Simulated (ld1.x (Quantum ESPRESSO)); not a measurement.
**Configuration tests for Mo (ultrasoft)**

```
Element                 : Mo (Z = 42)
Generator               : ld1.x (Quantum ESPRESSO) 7.5
Type                    : ultrasoft
Functional              : BLYP
Relativity              : fully relativistic
Frozen core             : [Kr]
Valence charge          : 6
Reference configuration : 4d5 5s0 5p0 (charge +1)
Partial waves           : 5s (bound, empty): rcut 2.35, rcutus 3.15 bohr; 5s channel at 3.85 Ry: rcut 2.35, rcutus 3.15 bohr; 5p (bound, empty): rcut 2.55, rcutus 3.10 bohr; 5p channel at 4.6 Ry: rcut 2.55, rcutus 3.10 bohr; 4d (bound): rcut 2.30, rcutus 2.80 bohr; 4d channel at 2.2 Ry: rcut 2.30, rcutus 2.80 bohr
Local potential         : all-electron potential smoothed inside 2.10 bohr (lloc = -1)
Core correction         : a·sin(br)/r model core inside 2.02 bohr
Augmentation charge     : built from norm-conserving waves at rcut, not smoothed further
```

Open shells are filled in proportion to 2j + 1 (rel_dist='average').

Energies are relative to the spin-unpolarised reference configuration 4d5 5s0 5p0; without spin polarisation the order of configurations can differ from experiment. Not all tests gave a result: test run stopped at test 4 of 7 (negative rho).

```csv
valence configuration,charge,ΔE all-electron (eV),error AE − PS (meV)
4d5 5s1 5p0,0,-6.936,-11
4d4 5s0 5p0,+2,15.402,-285
4d3 5s0 5p0,+3,42.055,-1181
```

Levels in the configuration 4d4 5s0 5p0:

```csv
level,all-electron (eV),pseudo (eV)
4d j=3/2,-20.901,-21.511
4d j=5/2,-20.651,-21.252
```

A Bessel basis up to 400 Ry misses an occupied level by 0.59 Ry, so cutoffs and ghosts were not judged.

The calculation behind this took 1.6 s of wall time on one thread (processor not recorded).
